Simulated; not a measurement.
# What each rung costs, and what it gives

Saddle point of C₂H₈Cl₃Si₂, doublet (SiCl₃ ([Cl][Si]([Cl])[Cl]) + C₂H₈Si (C[SiH2]C) → SiHCl₃ ([Cl][SiH]([Cl])[Cl]) + C₂H₇Si ([CH3][SiH][CH3]); bonds formed: H1–Si5; bonds broken: H1–Si2), PBE0-D4/def2-TZVP structure:

H1  (0.956, 0.044, 0.883)
Si2  (-0.249, -1.118, -0.070)
C3  (0.193, -0.807, -1.860)
C4  (-1.926, -0.433, 0.396)
Si5  (1.614, 1.489, 1.305)
Cl6  (0.091, 2.638, 2.059)
Cl7  (2.268, 2.365, -0.430)
Cl8  (3.156, 1.476, 2.655)
H9  (-0.128, -2.563, 0.283)
H10  (-0.534, -1.279, -2.528)
H11  (0.203, 0.265, -2.073)
H12  (1.181, -1.207, -2.096)
H13  (-1.962, 0.646, 0.230)
H14  (-2.716, -0.896, -0.204)
H15  (-2.147, -0.619, 1.449)
(Å)

Barriers are electronic and count from the start structure reached by relaxing down the imaginary mode. Spin–orbit coupling is left out.

Basis: as named in each row; cores frozen in the correlated methods; orbitals are unrestricted. B3LYP uses VWN-RPA correlation. Extrapolation: Hartree–Fock as exp(−7.88 √X), correlation as X^−2.97.

Times are rough, for one single point on 4 threads of a shared host (AMD EPYC 7R13), with one NVIDIA H100 (or a share of it) where marked.

The estimate by CCSD(T) at an estimated basis limit (MP2 extrapolated from triple and quadruple zeta, plus CCSD(T) − MP2 in triple zeta) is 41.1 kJ/mol.

| method | basis | time (s) | barrier (kJ/mol) | method less estimate |
| --- | --- | --- | --- | --- |
| HF | STO-3G | under 1 | 92.7 | 51.6 |
| PBE-D4 | STO-3G | 1 | 39.7 | -1.3 |
| SPW92 | def2-SVP | 2 | 14.7 | -26.3 |
| B3LYP-D4 | 6-31G | 3 | 24.1 | -16.9 |
| PBE-D4 | def2-SVP | 3 | 20.8 | -20.2 |
| BLYP-D4 | def2-TZVPP | 3 (H100) | 25.3 | -15.7 |
| CAM-B3LYP-D4 | def2-TZVPP | 4 (H100) | 37.4 | -3.7 |
| PBE-D4 | def2-TZVPP | 4 (H100) | 19.9 | -21.1 |
| CCSD(T) | def2-SVP | 4 (H100) | 50.1 | 9.0 |
| SPW92 | def2-TZVPP | 4 (H100) | 14.3 | -26.8 |
| PBE0-D4 | def2-SVP | 5 | 27.7 | -13.3 |
| BHLYP-D4 | def2-TZVPP | 5 (H100) | 41.7 | 0.6 |
| wB97X-V | def2-TZVPP | 6 (H100) | 38.8 | -2.3 |
| B2PLYP | def2-TZVPP | 6 (H100) | 38.3 | -2.8 |
| PBE-QIDH | def2-TZVPP | 6 (H100) | 37.9 | -3.1 |
| RPA on PBE | def2-TZVPP | 6 (H100) | 44.9 | 3.8 |
| r2SCAN-D4 | def2-TZVPP | 6 (H100) | 29.2 | -11.8 |
| PBE0-D4 | def2-TZVPP | 6 (H100) | 27.4 | -13.7 |
| B97M-V | def2-TZVPP | 6 (H100) | 26.3 | -14.8 |
| B3LYP-D4 | def2-TZVPP | 8 (H100) | 31.3 | -9.7 |
| r2SCAN0-D4 | def2-TZVPP | 8 (H100) | 34.7 | -6.3 |
| wB97M-V | def2-TZVPP | 9 (H100) | 41.2 | 0.2 |
| MP2 | def2-QZVPP | 10 (H100) | 44.7 | 3.6 |
| wB97M-V | def2-SVP | 15 | 40.4 | -0.7 |
| CCSD(T) | def2-TZVPP | 77 (H100) | 43.1 | 2.0 |

All methods are single points on the PBE0-D4 structures.

The T1 diagnostic stays at or below 0.012. ⟨S²⟩ of the unrestricted Hartree–Fock references: 0.75 to 0.77 (a pure state has 0.75).

Radical steps of this kind take place in plasma deposition and etching.

Labels in which every atom is bracketed show which atoms are joined, not bond orders.
